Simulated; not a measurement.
The numbers below are computed, except where a source is named.
Rn23+, 63 electrons, occupied as [Kr] 4d10 4f14 5s2 5p1.

Code: a radial shooting solver on a logarithmic mesh with Libxc functionals. Model: Dirac Kohn-Sham, BLYP, spin-unpolarised, spherical densities, finite nucleus; open shells fill j = l - 1/2 first; Fermi nuclear charge, rms radius 5.6915 fm.

Energy parts (hartree):
total: -23404.0984
kinetic: 27757.9556
electron-nucleus: -58291.4053
Hartree: 7533.2881
exchange-correlation: -403.9369

Orbitals (lengths in bohr, moments of r in powers of bohr; <r^-3> diverges for s and p1/2; r(90%) holds 90 % of the orbital's charge):
| orbital | occ. | eigenvalue (hartree) | r(90%) | <r^-3> | <r> | <1/r> |
|---|---|---|---|---|---|---|
| 1s1/2 | 2 | -3636.444 | 0.0277 | - | 0.01505 | 109.2 |
| 2s1/2 | 2 | -678.9953 | 0.0984 | - | 0.06251 | 27.24 |
| 2p1/2 | 2 | -654.5573 | 0.0857 | - | 0.05101 | 27.21 |
| 2p3/2 | 4 | -553.3900 | 0.0982 | 27730 | 0.06043 | 21.09 |
| 3s1/2 | 2 | -182.0450 | 0.239 | - | 0.1624 | 9.980 |
| 3p1/2 | 2 | -170.8750 | 0.231 | - | 0.1531 | 9.896 |
| 3p3/2 | 4 | -147.9453 | 0.255 | 6695 | 0.1701 | 8.285 |
| 3d3/2 | 4 | -129.6925 | 0.229 | 1184 | 0.1472 | 8.189 |
| 3d5/2 | 6 | -124.8815 | 0.236 | 944.6 | 0.1523 | 7.843 |
| 4s1/2 | 2 | -58.66977 | 0.508 | - | 0.3546 | 4.280 |
| 4p1/2 | 2 | -53.71488 | 0.513 | - | 0.3539 | 4.176 |
| 4p3/2 | 4 | -47.86743 | 0.560 | 1724 | 0.3879 | 3.624 |
| 4d3/2 | 4 | -39.80351 | 0.573 | 282.7 | 0.3867 | 3.446 |
| 4d5/2 | 6 | -38.69887 | 0.587 | 220.6 | 0.3970 | 3.327 |
| 4f5/2 | 6 | -28.14670 | 0.604 | 52.63 | 0.3896 | 3.055 |
| 4f7/2 | 8 | -27.87014 | 0.611 | 49.76 | 0.3945 | 3.011 |
| 5s1/2 | 2 | -25.85402 | 0.988 | - | 0.7076 | 2.018 |
| 5p1/2 | 1 | -23.85804 | 1.02 | - | 0.7284 | 1.937 |
| 5p3/2 | 0 | -22.20825 | 1.09 | 500.6 | 0.7814 | 1.758 |

The highest occupied level is 5p1/2 at -649.21 eV. Summed over all electrons, <r^2> = 7.802 bohr^2, which gives a Langevin (diamagnetic) susceptibility term of -6.18 x 10^-6 cm^3/mol. For comparison, the ionisation energy in NIST's Atomic Spectra Database is 680 eV (theoretical). In exact Kohn-Sham theory the highest level is minus the ionisation energy, but local and semilocal functionals leave it too shallow, through self-interaction and a potential that decays too fast; potentials with the right tail come closer.

Beside tabulated values, note that spin-unpolarised runs miss the spin-polarisation part of the exchange energy of open shells.

Run time: the calculation behind this took 0.12 s of wall time on one thread (processor not recorded).
